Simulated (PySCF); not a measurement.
rubidium atom (Rb), doublet (core potentials on Rb).

The PySCF input:
```python
from pyscf import gto, scf, dft, solvent

mol = gto.Mole()
mol.atom = '''
    Rb    0.00000000    0.00000000    0.00000000
'''
mol.basis = 'def2-svpd'
mol.ecp = {'Rb': 'def2-svpd'}
mol.spin = 1
mol.verbose = 4
mol.build()

mf = dft.UKS(mol)
mf.xc = 'm062x'
mf = mf.PCM()
mf.with_solvent.method = 'IEF-PCM'
mf.with_solvent.eps = 8.93
mf.kernel()
```

Question: Estimate the HOMO energy that M062X/def2-SVPD, IEF-PCM(dichloromethane) (PySCF) returns for this input.

Answer: -3.40 eV

Question: What is the computed number of basis functions (M062X/def2-SVPD, IEF-PCM(dichloromethane))?

Answer: 27

Question: Estimate the <S^2> that M062X/def2-SVPD, IEF-PCM(dichloromethane) returns for this input.

Answer: 0.750

These values belong to the state on which the SCF converged, which isn't shown to be the lowest.
